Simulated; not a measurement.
Results of a calculation; reference values are marked as such.
Cu2+, 27 electrons, occupied as [Ar] 3d9 (the NIST ground configuration).

Code: a radial shooting solver on a logarithmic mesh with Libxc functionals. Model: scalar-relativistic Kohn-Sham, PBE, spin-polarised, spherical densities, point nucleus; open shells are filled with parallel spins first.

Energy parts (eV):
part                       energy
total                  -45001.522
kinetic                 45672.544
electron-nucleus      -107681.348
Hartree                 18827.272
exchange-correlation    -1819.990

Orbitals (lengths in bohr, moments of r in powers of bohr; r(max) is where P^2 peaks; r(90%) holds 90 % of the orbital's charge):
| orbital | occ. | eigenvalue (eV) | <r^4> | r(90%) | r(max) | <r^2> |
|---|---|---|---|---|---|---|
| 1s down | 1 | -8876.801 | 0.00003438 | 0.0931 | 0.03411 | 0.003656 |
| 1s up | 1 | -8876.799 | 0.00003438 | 0.0931 | 0.03411 | 0.003656 |
| 2s up | 1 | -1088.469 | 0.007412 | 0.364 | 0.1966 | 0.06529 |
| 2s down | 1 | -1087.877 | 0.007401 | 0.364 | 0.1966 | 0.06524 |
| 2p up | 3 | -942.8822 | 0.005531 | 0.338 | 0.1582 | 0.05230 |
| 2p down | 3 | -942.4378 | 0.005520 | 0.337 | 0.1582 | 0.05225 |
| 3s up | 1 | -140.8341 | 0.5515 | 1.06 | 0.6129 | 0.5819 |
| 3s down | 1 | -139.6756 | 0.5542 | 1.07 | 0.6132 | 0.5830 |
| 3p up | 3 | -98.1571 | 0.7561 | 1.15 | 0.6187 | 0.6544 |
| 3p down | 3 | -97.0208 | 0.7628 | 1.15 | 0.6191 | 0.6566 |
| 3d up | 5 | -30.1262 | 3.170 | 1.59 | 0.5963 | 1.103 |
| 3d down | 4 | -29.0779 | 3.381 | 1.62 | 0.5982 | 1.132 |
| 4s up | 0 | -22.4891 | 53.85 | 3.36 | 1.952 | 5.875 |
| 4s down | 0 | -22.1876 | 55.45 | 3.39 | 1.965 | 5.960 |
| 4p up | 0 | -15.4470 | 118.0 | 4.09 | 2.349 | 8.622 |
| 4p down | 0 | -15.2391 | 122.3 | 4.13 | 2.368 | 8.773 |

The highest occupied level is 3d down at -29.078 eV. Spin moment in Bohr magnetons: 1. For comparison, the ionisation energy in NIST's Atomic Spectra Database is 36.84 eV (measured). In exact Kohn-Sham theory the highest level is minus the ionisation energy, but local and semilocal functionals leave it too shallow, through self-interaction and a potential that decays too fast; potentials with the right tail come closer.

Run time: the run behind this took 0.24 s (wall time) on one thread (processor not recorded).
